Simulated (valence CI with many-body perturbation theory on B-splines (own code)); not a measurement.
Which ion has this spectrum?

A relativistic CI+MBPT calculation for an atom or ion with 72 electrons gives these levels (cm⁻¹):

```
J  Parity       E     g
0    even       0      
1    even  154241  1.50
4    even  182800  1.06
2    even  187379  1.20
3    even  194288  1.11
0    even  328503      
2    even  328607  1.31
4    even  336551  1.15
3    even  338693  1.19
5    even  349337  1.09
1    even  357645  1.06
6    even  357803  1.07
3    even  364862  1.06
4    even  368156  1.04
```

The energies are calculated, and their last digits are not significant.

Question: Which is it?
A. No30+
B. Lr31+
C. Fm28+
D. Db33+

Answer: A. No30+, ground level (5d3/2^4) J=0.

Cost: the run behind this took 2.3 min (wall time) on one thread of Arm Neoverse V2. The host was shared with other jobs.
